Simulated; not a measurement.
Ga(Cl)3(NH3) anion (Cl3GaH3N), SMILES N.[Cl][Ga]([Cl])[Cl] (of its parts, which are bonded in the computed structure), charge -1, multiplicity 2.

Geometry optimised at PBE-D3(BJ)/def2-SVPD. The multiplicity is an assumed one; no other spin state was optimised. The isomer is the one that the SMILES or the coordinates give; other isomers of the formula were not compared.

Two levels are set side by side: PBE/def2-SVPD and PBE0/def2-SVPD. Energy differences of separate SCF runs at the same geometry; the states with an electron removed or added have multiplicity 1. Differences are taken from unrounded values.

```
quantity                         PBE0
-------------------------------  ----
vertical ionisation energy (eV)  2.70
```

What does PBE give, and how far is it from PBE0? (An estimate is asked for; the answer gives what the named calculation found.)


```csv
quantity,PBE,PBE minus PBE0
vertical ionisation energy (eV),2.59,-0.11
```
